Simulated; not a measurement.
Basis-set extrapolation for CH$_{5}$AlBN (`[NH2][Al]1[BH][CH2]1`) (PBE0-D4/def2-TZVP geometry, frozen core, the Gaussian-basis code of the program). Multiplicity 1, RHF reference.

|  | def2-TZVPP | def2-QZVPP |
| --- | --- | --- |
| HF | -361.844144 | -361.856960 |
| MP2 correlation | -0.566581 | -0.604107 |
| CCSD(T) correlation | -0.625503 | not run |

Energies in hartree. Use E(X) = E(∞) + A·exp(−7.88·√X) for Hartree–Fock and E(X) = E(∞) + B·X^(−2.97) for correlation, with X = 3 and 4, and add CCSD(T) minus MP2 of the smaller set to the MP2 limit.

Question: What is the CCSD(T) energy at the basis-set limit?

Answer: HF limit: -361.856960 + (-0.012816) × 0.13774 = -361.85873. MP2 limit: -0.604107 + (-0.037526) × 0.74074 = -0.63190. Higher-order term: -0.625503 − (-0.566581) = -0.05892. Total: -362.54955 hartree, 50.1 kcal/mol below CCSD(T)/def2-TZVPP.

Wall times of runs on this molecule (9 atoms): PBE0-D4/def2-TZVPP single point, 2.6 s; PBE0-D4/def2-TZVP vibrational analysis, 98 s. They ran on 2 threads of Arm Neoverse V2. The hosts were shared with other jobs. The program was a development build.
